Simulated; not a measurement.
Neutral roentgenium, 111 electrons, occupied as [Rn] 5f14 6d10 7s1 (a chosen configuration; the ground configuration is not known).

Calculated with a radial shooting solver on a logarithmic mesh with Libxc functionals: non-relativistic Kohn-Sham, PBE, spin-polarised, spherical densities, point nucleus; open shells are filled with parallel spins first (spin-orbit coupling, left out, can overturn this in heavy ions); relativity is left out, which matters for an element this heavy.

Energy parts (hartree):
| part | energy |
|---|---|
| total | -40081.5728 |
| kinetic | 40074.9359 |
| electron-nucleus | -95033.2388 |
| Hartree | 15468.9291 |
| exchange-correlation | -592.1990 |

Orbitals (lengths in bohr, moments of r in powers of bohr; <r^-3> diverges for s and p1/2; r(max) is where P^2 peaks):
orbital	occ.	eigenvalue (hartree)	<r^2>	<r>	<r^-3>	r(max)
1s up	1	-5451.681	0.0002472	0.01361	-	0.009040
1s down	1	-5451.681	0.0002472	0.01361	-	0.009040
2s up	1	-982.3189	0.003744	0.05656	-	0.04867
2s down	1	-982.3189	0.003744	0.05656	-	0.04867
2p up	3	-956.2670	0.002735	0.04759	50540	0.03758
2p down	3	-956.2670	0.002735	0.04759	50540	0.03758
3s up	1	-263.6337	0.02193	0.1388	-	0.1300
3s down	1	-263.6336	0.02193	0.1388	-	0.1300
3p up	3	-250.3485	0.01982	0.1311	11900	0.1214
3p down	3	-250.3485	0.01982	0.1311	11900	0.1214
3d up	5	-225.5082	0.01475	0.1127	2210	0.09386
3d down	5	-225.5082	0.01475	0.1127	2210	0.09386
4s up	1	-73.74683	0.09240	0.2868	-	0.2769
4s down	1	-73.74672	0.09240	0.2868	-	0.2769
4p up	3	-67.21082	0.09104	0.2837	3364	0.2723
4p down	3	-67.21070	0.09104	0.2837	3364	0.2723
4d up	5	-54.92090	0.08649	0.2749	587.8	0.2581
4d down	5	-54.92081	0.08649	0.2749	587.8	0.2581
4f up	7	-37.60154	0.07375	0.2534	166.4	0.2117
4f down	7	-37.60147	0.07375	0.2534	166.4	0.2117
5s up	1	-17.66241	0.3521	0.5619	-	0.5426
5s down	1	-17.66223	0.3521	0.5619	-	0.5426
5p up	3	-14.81392	0.3707	0.5754	939.8	0.5510
5p down	3	-14.81372	0.3707	0.5754	939.8	0.5510
5d up	5	-9.64073	0.4179	0.6080	146.7	0.5690
5d down	5	-9.64047	0.4179	0.6080	146.7	0.5690
5f up	7	-3.04805	0.5654	0.6984	30.99	0.6077
5f down	7	-3.04773	0.5654	0.6984	30.99	0.6077
6s up	1	-2.62699	1.583	1.192	-	1.101
6s down	1	-2.62688	1.582	1.192	-	1.101
6p up	3	-1.70791	1.900	1.301	174.0	1.173
6p down	3	-1.70727	1.895	1.300	174.2	1.173
6d up	5	-0.31841	3.753	1.787	15.51	1.420
6d down	5	-0.31193	3.661	1.768	15.81	1.417
7s up	1	-0.14733	15.41	3.661	-	2.976
7s down	0	-0.12333	15.17	3.634	-	2.961

The highest occupied level is 7s up at -4.009 eV. Virial ratio -V/T = 2.00017. The density falls to 0.001 e/bohr^3 at r = 4.55 bohr. The electron density at the nucleus is 9.933e+05 e/bohr^3. Spin moment in Bohr magnetons: 1.

The calculation behind this took 0.56 s of wall time on one thread (processor not recorded).
